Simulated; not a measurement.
Reactions of `C[O][Ge]([CH3])([OH])[OH]`.

Isolated molecules relaxed with PBE0-D4/def2-TZVP; ΔE leaves out vibrations. CBS: MP2 limit from def2 TZ/QZ plus the TZ coupled-cluster correction, frozen cores. This one scheme is used for every species. DFT in def2-TZVPP. For Br, Ge outer-core shells are correlated without core-valence functions, which leaves a few kJ/mol of doubt a bond. Scalar relativity is left out up to krypton. Each species was taken in one conformer, which may not be the lowest.

```tsv
reaction	B2PLYP (kJ/mol)	PBE-D4 (kJ/mol)	CCSD(T)/CBS(def2) (kJ/mol)
`C[O][Ge]([CH3])([OH])[OH]` + `[AlH2][GeH3]` → `[CH3][Ge]([OH])([OH])[GeH3]` + `C[O][AlH2]`	-88	-85	-82
`C[O][Ge]([CH3])([OH])[OH]` + CH₃SH → `CSC` + `C[O][GeH]([OH])[OH]`	49	45	52
`C[O][Ge]([CH3])([OH])[OH]` + `F[Si](Cl)(Br)Br` → `C[O][Ge]([CH3])([OH])[Cl]` + `O[Si](F)(Br)Br`	-62	-58	-60
`C[O][Ge]([CH3])([OH])[OH]` + `[SH][Zn][Cl]` → `C[S][Zn][Cl]` + `C[O][GeH]([OH])[OH]`	70	66	74
`C[O][Ge]([CH3])([OH])[OH]` + `O[SiH](Cl)[GeH3]` → `CO[SiH](Cl)[GeH3]` + `[CH3][Ge]([OH])([OH])[OH]`	3	4	3
`C[O][Ge]([CH3])([OH])[OH]` + `N[SiH]([SiH3])Cl` → `CN[SiH]([SiH3])Cl` + `[CH3][Ge]([OH])([OH])[OH]`	-17	-21	-20
```

Largest T1 diagnostic: 0.014, for `[SH][Zn][Cl]`.

Wall-clock times of runs on species here: PBE0-D4/def2-TZVP vibrational analysis (12 runs), 7.5 s to 6.6 min each. They ran on 2 to 4 threads of various AMD EPYC, Arm Neoverse and Intel Xeon processors (where recorded). Some shared hosts; development build.
